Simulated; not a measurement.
The numbers below are computed, except where a source is named.
Pu30+, 64 electrons, occupied as [Kr] 4d10 4f14 5s2 5p2.

Code: a radial shooting solver on a logarithmic mesh with Libxc functionals. Model: scalar-relativistic Kohn-Sham, PBE, spin-unpolarised, spherical densities, point nucleus.

Energy parts (Ry):
part                        energy
total                  -58354.1128
kinetic                 69529.0260
electron-nucleus      -144379.3156
Hartree                 17410.4356
exchange-correlation     -914.2587

Orbitals (lengths in bohr, moments of r in powers of bohr; <r^-3> diverges for s and p1/2; r(90%) holds 90 % of the orbital's charge):
orbital,occ.,eigenvalue (Ry),<r^-3>,<1/r>,r(90%)
1s,2,-9061.417,-,128.1,0.0245
2s,2,-1759.701,-,30.18,0.0866
2p,6,-1460.542,52160,24.83,0.0851
3s,2,-493.2574,-,11.11,0.210
3p,6,-410.6340,12800,9.614,0.221
3d,10,-341.9083,1395,8.900,0.208
4s,2,-171.3391,-,4.886,0.438
4p,6,-144.1245,3475,4.283,0.476
4d,10,-117.8026,350.5,3.889,0.501
4f,14,-90.38473,80.89,3.575,0.503
5s,2,-79.88034,-,2.410,0.826
5p,2,-70.01164,1102,2.156,0.900

The highest occupied level is 5p at -952.56 eV. Summed over all electrons, <r^2> = 6.181 bohr^2, which gives a Langevin (diamagnetic) susceptibility term of -4.9 x 10^-6 cm^3/mol.

Timing: the run behind this took 0.18 s on one thread (processor not recorded).
